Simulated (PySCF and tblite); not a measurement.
The numbers below are computed, except where a source is named.
C₄HF₂O₃ (charge -1), numbered as in [O:1]=[CH:2]/[C:3]([F:4])=[C:5](\[F:6])[C:7](=[O:8])[O-:9].

Conformers came from 90 starts (ETKDG and KDG, MMFF94s, GFN2-xTB); geometries are GFN2-xTB. Weights use B3LYP-D3(BJ)/def2-SVP (IEF-PCM, water) energies plus GFN2-xTB zero-point and thermal terms (modes under about 100 cm⁻¹ blended into free rotors). Symmetry numbers and mirror images are counted. Conformers within 2 kcal/mol (GFN2-xTB free energy) were kept, 10 at most. GIAO shieldings: KT2/pcSseg-1 (IEF-PCM, water). Shifts are against TMS (¹H), TMS (¹³C) at the same level. Codes: tblite and PySCF.

Torsions listed: O1–C2–C3–F4, F6–C5–C7–O8. Of a mirror pair one member is shown.

| conformer | shape | symmetry | E(GFN2) kcal/mol | E(DFT) kcal/mol |
| --- | --- | --- | --- | --- |
| 1 | 4°, 105° | C1 (pair) | 0.00 | 0.00 |
| 2 | 180°, 103° | C1 (pair) | 0.35 | 0.78 |

How much do the weights at 298.15 K and the averaged shift of C5 depend on how the conformers are weighted?


| weighting | 1 (%) | 2 (%) | δ (ppm) |
| --- | --- | --- | --- |
| DFT energy with thermal terms, symmetry and mirror images (full scheme) | 74 | 26 | 175.8 |
| DFT energy with symmetry and mirror images | 79 | 21 | 176.3 |
| bare DFT energy | 79 | 21 | 176.3 |
| GFN2-xTB energy with symmetry and mirror images | 64 | 36 | 174.8 |
| GFN2-xTB free energy | 57 | 43 | 174.1 |
| leading conformer alone | 100 | 0 | 178.4 |
| equal weights | 50 | 50 | 173.4 |

The largest departure from the full scheme, 2.6 ppm, comes with: leading conformer alone.

The ion is treated without a counter-ion.


Conformer gaps in def2-SVP on xTB geometries can be 2 kcal/mol too large for S=O, P=O and other polar bonds.

Time and hardware: the calculation behind this (10 atoms in its input) took 3.2 min of wall time on one thread of AMD EPYC. The host was shared with other jobs, which can slow a run.
